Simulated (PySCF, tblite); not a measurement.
Isomers of C6H16NPSi. Calculated harmonic vibrations of the isolated species, GFN2-xTB (tblite), most abundant isotopes, no scaling. The method is semi-empirical: single wavenumbers can be off by several per cent or more. Modes of hydrogen on phosphorus and silicon can be 10 to 20 % off. One conformer each.

Electronic energies: PBE0/pcSseg-1 single points on the GFN2-xTB geometries (PySCF, gas phase).

```csv
SMILES,"electronic energy, lowest = 0 (kJ/mol)"
CCP1(=N)CC[SiH2]CC1,76.9
CC/C([SiH3])=P/N(C)CC,192.1
CP(C[SiH3])N1CCCC1,124.9
C=NCC(C)(C)C[SiH2]P,149.1
CN=P1(C[SiH3])CCCC1,142.1
[H]/N=C\CC(C)(C)C[SiH2]P,131.3
C[C@@H]1CCN([Si@@H](C)P)C1,0.0
CP1(=N[SiH3])CCCCC1,7.5
[H]/P=C(\N(C)C)[Si](C)(C)C,86.9
```

Problem. How do GFN2-xTB zero-point energies change the relative energies?

Solution. 
| SMILES | ZPE (kJ/mol) | of it from modes above 1550 cm⁻¹ | electronic (kJ/mol) | with ZPE, lowest = 0 (kJ/mol) | lowest mode (cm⁻¹) | rings |
| --- | --- | --- | --- | --- | --- | --- |
| C[C@@H]1CCN([Si@@H](C)P)C1 | 544.9 | 272.7 | 0.0 | 0.0 | 18 | 1 |
| CP1(=N[SiH3])CCCCC1 | 537.9 | 270.1 | 7.5 | 0.5 | 37 | 1 |
| CCP1(=N)CC[SiH2]CC1 | 540.5 | 277.4 | 76.9 | 72.5 | 57 | 1 |
| [H]/P=C(\N(C)C)[Si](C)(C)C | 542.4 | 284.1 | 86.9 | 84.4 | 26 | 0 |
| CP(C[SiH3])N1CCCC1 | 540.1 | 272.2 | 124.9 | 120.1 | 16i | 1 |
| [H]/N=C\CC(C)(C)C[SiH2]P | 533.9 | 282.0 | 131.3 | 120.3 | 36 | 0 |
| CN=P1(C[SiH3])CCCC1 | 534.6 | 270.7 | 142.1 | 131.8 | 49 | 1 |
| C=NCC(C)(C)C[SiH2]P | 531.0 | 279.3 | 149.1 | 135.1 | 21 | 0 |
| CC/C([SiH3])=P/N(C)CC | 537.4 | 272.0 | 192.1 | 184.6 | 37 | 0 |

The zero-point energies span 13.9 kJ/mol, from `C=NCC(C)(C)C[SiH2]P` to `C[C@@H]1CCN([Si@@H](C)P)C1`. Slightly imaginary modes are left out of the zero-point energy: `CP(C[SiH3])N1CCCC1` 16.3i cm⁻¹. The order is unchanged.

Problem. And how do the electronic energies of GFN2-xTB itself compare?

Solution. `C[C@@H]1CCN([Si@@H](C)P)C1` 35.7; `CP1(=N[SiH3])CCCCC1` 0.0; `CCP1(=N)CC[SiH2]CC1` 124.4; `[H]/P=C(\N(C)C)[Si](C)(C)C` 270.9; `CP(C[SiH3])N1CCCC1` 76.1; `[H]/N=C\CC(C)(C)C[SiH2]P` 198.8; `CN=P1(C[SiH3])CCCC1` 113.6; `C=NCC(C)(C)C[SiH2]P` 195.6; `CC/C([SiH3])=P/N(C)CC` 175.7 kJ/mol, lowest = 0. Against the energies above, taken from the same isomer `C[C@@H]1CCN([Si@@H](C)P)C1`, the largest difference is 148.3 kJ/mol.

Problem. What do entropy and thermal enthalpy add at 298.15 K and 1 bar (rigid rotor, harmonic oscillator, one conformer each)?

Solution. 
| SMILES | point group | symmetry number | S (J/(mol K)) | H − H(0) (kJ/mol) | ZPE + H − H(0) − TS (kJ/mol) |
| --- | --- | --- | --- | --- | --- |
| CP1(=N[SiH3])CCCCC1 | C1 | 1 | 458.8 | 35.07 | 436.1 |
| CCP1(=N)CC[SiH2]CC1 | C1 | 1 | 446.7 | 34.84 | 442.2 |
| [H]/P=C(\N(C)C)[Si](C)(C)C | C1 | 1 | 519.6 | 42.30 | 429.8 |
| [H]/N=C\CC(C)(C)C[SiH2]P | C1 | 1 | 489.4 | 38.16 | 426.1 |
| CN=P1(C[SiH3])CCCC1 | C1 | 1 | 470.8 | 36.28 | 430.5 |
| CC/C([SiH3])=P/N(C)CC | C1 | 1 | 491.2 | 38.98 | 429.9 |

Not tabulated: `C[C@@H]1CCN([Si@@H](C)P)C1` (lowest mode only 18 cm⁻¹); `CP(C[SiH3])N1CCCC1` (lowest mode only 16i cm⁻¹); `C=NCC(C)(C)C[SiH2]P` (lowest mode only 21 cm⁻¹).

Wall time of the runs with 25 atoms in the input, where recorded: PBE0/pcSseg-1 NMR shielding in PySCF (9 runs), 45 s to 3.9 min each. They ran on one thread of various AMD EPYC, Arm Neoverse and Intel Xeon processors (where recorded). Some hosts were shared, so the times are rough.
